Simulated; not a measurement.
Pu80+, 14 electrons, occupied as [Ne] 3s2 3p2.

All-electron calculation, Dirac Kohn-Sham, LDA (Slater exchange, Perdew-Wang correlation), spin-unpolarised, spherical densities, finite nucleus; open shells are shared between the two j in proportion to 2j + 1; Fermi nuclear charge, rms radius 5.8948 fm. Program: a radial shooting solver on a logarithmic mesh with Libxc functionals.

Energy parts (eV):
part                       energy
total                  -568158.40
kinetic                 744435.79
electron-nucleus      -1348946.79
Hartree                  41929.13
exchange-correlation     -5576.52

Orbitals (lengths in bohr, moments of r in powers of bohr):
orbital      occ.  eigenvalue (eV)      <r>      <r^2>
1s1/2           2        -129616.0  0.01323  0.0002465
2s1/2           2        -30405.86  0.05415   0.003541
2p1/2           2        -29741.26  0.04363   0.002416
2p3/2           4        -25381.78  0.05381   0.003518
3s1/2           2        -12273.95   0.1331    0.02037
3p1/2    0.666667        -12031.86   0.1236    0.01790
3p3/2     1.33333        -10838.25   0.1388    0.02237
3d3/2           0        -10542.36   0.1177    0.01604
3d5/2           0        -10282.66   0.1223    0.01719
4s1/2           0        -6520.486   0.2498    0.07062

The highest occupied level is 3p3/2 at -10838.3 eV. The density falls to 0.001 e/bohr^3 at r = 0.43 bohr. The electron density at the nucleus is 7.165e+06 e/bohr^3.

Time and hardware: the calculation behind this took 0.08 s of wall time on one thread (processor not recorded).
